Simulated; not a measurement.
The numbers below are computed, except where a source is named.
Cl3+, configuration [Ne] 3s2 3p2 (the NIST ground configuration). Code: a radial shooting solver on a logarithmic mesh with Libxc functionals. Model: Dirac Kohn-Sham, exchange-only B88, spin-unpolarised, spherical densities, point nucleus; open shells are shared between the two j in proportion to 2j + 1.

Spin-orbit splittings of the eigenvalues, e(l+1/2) - e(l-1/2), with zeta = 2 splitting/(2l+1) and mean radii in bohr:

| shell | occ. | splitting (eV) | zeta (eV) | <r> j=l-1/2 | <r> j=l+1/2 |
|---|---|---|---|---|---|
| 2p | 6 | 1.711 | 1.140 | 0.4041 | 0.4064 |
| 3p | 2 | 0.1852 | 0.1234 | 1.519 | 1.524 |

Timing: the run behind this took 0.06 s (wall time) on one thread (processor not recorded).
